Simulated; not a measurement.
Pt4+, 74 electrons, occupied as [Xe] 4f14 5d6.

All-electron calculation, Dirac Kohn-Sham, BLYP, spin-unpolarised, spherical densities, point nucleus; open shells are shared between the two j in proportion to 2j + 1. Program: a radial shooting solver on a logarithmic mesh with Libxc functionals.

Energy parts (Ry):
total: -36887.7031
kinetic: 42224.1814
electron-nucleus: -92490.6239
Hartree: 14091.8274
exchange-correlation: -713.0880

Orbitals (lengths in bohr, moments of r in powers of bohr; r(max) is where P^2 peaks):
1s1/2: occ. 2; eigenvalue (Ry) -5760.371; <r^4> 4.515e-07; <r> 0.01714; r(max) 0.01061
2s1/2: occ. 2; eigenvalue (Ry) -1014.280; <r^4> 0.00006613; <r> 0.07168; r(max) 0.06141
2p1/2: occ. 2; eigenvalue (Ry) -972.1890; <r^4> 0.00003943; <r> 0.05906; r(max) 0.04531
2p3/2: occ. 4; eigenvalue (Ry) -845.0552; <r^4> 0.00006032; <r> 0.06749; r(max) 0.05258
3s1/2: occ. 2; eigenvalue (Ry) -241.0965; <r^4> 0.002413; <r> 0.1865; r(max) 0.1728
3p1/2: occ. 2; eigenvalue (Ry) -222.2305; <r^4> 0.002110; <r> 0.1768; r(max) 0.1614
3p3/2: occ. 4; eigenvalue (Ry) -194.2835; <r^4> 0.002887; <r> 0.1923; r(max) 0.1762
3d3/2: occ. 4; eigenvalue (Ry) -162.9146; <r^4> 0.001924; <r> 0.1676; r(max) 0.1374
3d5/2: occ. 6; eigenvalue (Ry) -156.8916; <r^4> 0.002115; <r> 0.1723; r(max) 0.1415
4s1/2: occ. 2; eigenvalue (Ry) -54.74724; <r^4> 0.05477; <r> 0.4149; r(max) 0.3902
4p1/2: occ. 2; eigenvalue (Ry) -46.74854; <r^4> 0.05877; <r> 0.4179; r(max) 0.3888
4p3/2: occ. 4; eigenvalue (Ry) -40.08913; <r^4> 0.07993; <r> 0.4518; r(max) 0.4194
4d3/2: occ. 4; eigenvalue (Ry) -27.00173; <r^4> 0.09696; <r> 0.4617; r(max) 0.4129
4d5/2: occ. 6; eigenvalue (Ry) -25.76359; <r^4> 0.1065; <r> 0.4729; r(max) 0.4224
4f5/2: occ. 6; eigenvalue (Ry) -9.04102; <r^4> 0.2105; <r> 0.5115; r(max) 0.3825
4f7/2: occ. 8; eigenvalue (Ry) -8.78659; <r^4> 0.2231; <r> 0.5188; r(max) 0.3871
5s1/2: occ. 2; eigenvalue (Ry) -11.18193; <r^4> 1.455; <r> 0.9461; r(max) 0.8679
5p1/2: occ. 2; eigenvalue (Ry) -8.60300; <r^4> 2.049; <r> 1.020; r(max) 0.9181
5p3/2: occ. 4; eigenvalue (Ry) -7.46366; <r^4> 2.886; <r> 1.111; r(max) 0.9963
5d3/2: occ. 2.4; eigenvalue (Ry) -3.94096; <r^4> 8.530; <r> 1.413; r(max) 1.191
5d5/2: occ. 3.6; eigenvalue (Ry) -3.81007; <r^4> 9.496; <r> 1.452; r(max) 1.223

The highest occupied level is 5d5/2 at -51.839 eV. The density falls to 0.001 e/bohr^3 at r = 3.16 bohr. Summed over all electrons, <r^2> = 33.64 bohr^2, which gives a Langevin (diamagnetic) susceptibility term of -26.6 x 10^-6 cm^3/mol.

Run time: the calculation behind this needed 0.17 s of wall time on one thread (processor not recorded).
